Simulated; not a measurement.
Values are calculated unless marked as measured or tabulated.
U33+, 59 electrons, occupied as [Kr] 4d8 4f13 5f2 (not the ground configuration). Level of theory: Dirac Kohn-Sham, RPBE, spin-unpolarised, spherical densities, finite nucleus; open shells fill j = l - 1/2 first; Fermi nuclear charge, rms radius 5.8571 fm (a radial shooting solver on a logarithmic mesh with Libxc functionals).

Radial electron density D(r) = 4 pi r^2 rho(r):

```
   r/bohr * D(r) (the largest magnitude, 173, reaches the edge; | marks zero)
0.0009274 |      *
 0.001208 |        *
 0.001572 |            *
 0.002048 |                *
 0.002666 |                      *
 0.003472 |                            *
 0.004521 |                                   *
 0.005886 |                                        *
 0.007665 |                                            *
 0.009981 |                                            *
    0.013 |                                         *
  0.01692 |                                       *
  0.02204 |                                        *
  0.02869 |                                               *
  0.03736 |                                                      *
  0.04865 |                                                     *
  0.06335 |                                              *
  0.08249 |                                            *
   0.1074 |                                                   *
   0.1399 |                                                  *
   0.1821 |                                    *
   0.2371 |                                *
   0.3088 |                                  *
   0.4021 |                      *
   0.5236 |       *
   0.6817 | *
   0.8877 |*
    1.156 *
    1.505 *
     1.96 *
```

D(r) has 4 maxima, at r = 0.00885, 0.0421, 0.120, 0.290 bohr, and minima at 0.0182, 0.0749, 0.219 bohr, inside which lie 2.08, 10.89, 30.97 electrons.

The calculation behind this took 0.15 s on one thread (processor not recorded).
